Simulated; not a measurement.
Program: an electronic-structure code. Geometries: PBE0-D4/def2-TZVP. ΔE: electronic, gas phase. CBS: MP2 limit from def2 TZ/QZ plus the TZ coupled-cluster correction, frozen cores. Functionals use def2-TZVPP. B3LYP here is the variant with VWN-RPA as its local correlation; programs differ in this. For Ge, Se outer-core shells are correlated without core-valence functions, which leaves a few kJ/mol of doubt a bond. Scalar relativity is left out up to krypton. One conformer a species, not always the lowest.

`Cl[CH2][GeH2][SeH]` + `CC(=N)F` → `[F][GeH2][CH2]Cl` + `CC(=N)[SeH]`  (formal exchange of groups at a Ge–Se bond)

```
             level  ΔE (kcal/mol)  difference from CCSD(T)/CBS
            PBE-D4           -0.1                          1.4
         r2SCAN-D4           -0.4                          1.1
           ωB97X-V            0.4                          1.9
               PBE            0.0                          1.5
            r2SCAN           -0.4                          1.1
             B3LYP           -0.7                          0.8
     HF/def2-TZVPP            1.6                          3.1
    MP2/def2-TZVPP           -2.7                         -1.2
   CCSD/def2-TZVPP           -0.8                          0.7
CCSD(T)/def2-TZVPP           -1.4                          0.1
     HF/def2-QZVPP            0.9                          2.4
    MP2/def2-QZVPP           -3.0                         -1.5
SCS-MP2/def2-QZVPP           -3.5                         -2.0
      HF/CBS(def2)            0.8                          2.3
     MP2/CBS(def2)           -2.8                         -1.3
    CCSD/CBS(def2)           -0.9                          0.6
       CCSD(T)/CBS           -1.5                            0
```

Largest T1 diagnostic among the species: 0.012.

In def2-TZVPP, CCSD(T) changes the Hartree–Fock value by −3.0 kcal/mol (the triples alone add −0.6 kcal/mol) and MP2 changes it by −4.3 kcal/mol. From PBE to PBE0 (25 % exact exchange), in def2-TZVPP and without D4, ΔE moves by +1.5 kcal/mol.

CCSD(T)/CBS has its own doubt, a few kJ/mol and more with outer-core shells, so smaller differences from it don't rank the levels.

Wall times of runs on species here (8 to 9 atoms): PBE-D4/def2-TZVPP single point (4 runs), 1.7 to 2.9 s each; PBE0-D4/def2-TZVPP single point (4 runs), 2.2 to 4.4 s each; wB97X-V/def2-TZVPP single point (4 runs), 5.5 to 10 s each; MP2/def2-QZVPP single point (4 runs), 15 to 28 s each; PBE0-D4/def2-TZVP vibrational analysis (2 runs), 84 to 87 s each; CCSD(T)/def2-TZVPP single point (4 runs), 59 s to 4.3 min each. They ran on 2 to 4 threads of Arm Neoverse V1 or Arm Neoverse V2. The hosts were shared with other jobs. The program was a development build.
